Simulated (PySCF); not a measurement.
## Dipole response of Md(62+) (mendelevium, charge +62)

[Kr] 4d3, high-spin 4F determinant. Calculation: PySCF 2.14, in an even-tempered Gaussian basis (18 s from 9.8 bohr⁻², ratio 2.5; 14 p from 13 bohr⁻², ratio 2.5; 8 d from 13 bohr⁻², ratio 2.5; 4 f from 54 bohr⁻², ratio 2.7; 3 g from 81 bohr⁻², ratio 2.7); scalar relativity by spin-free X2C-1e. Coupled (time-dependent) response in atomic units; α is the mean over directions.

```csv
method,mean α (bohr³),C₆ (like pair),S(−4)
PBE0,0.008158,0.001260,1.902e-05
```

S(−4) is the Cauchy moment in α(ω) = α(0) + S(−4) ω² + …

Spin-orbit coupling is absent.

α(iu) at PBE0:

```tsv
u (hartree)	α(iu) (bohr³)
0	0.008158
3.00	0.007991
6.00	0.007537
12.0	0.006210
18.0	0.004922
24.0	0.003929
30.0	0.003211
45.0	0.002152
60.0	0.001604
90.0	0.001052
150	0.0005993
```

A single London oscillator, α(iu) = α/(1 + u²/ω²), gives C₆ = (3/4) ω α². Matching the computed C₆ needs ω = 4 × 0.001260 / (3 × 0.008158²) = 25.2 hartree.

For an ion, C₆ is the dispersion term alone; charge-induced terms of lower order in 1/R come first.

Spin-orbit coupling is strong in this species (close to jj coupling), so the high-spin LS determinant is a model state, not a physical level.
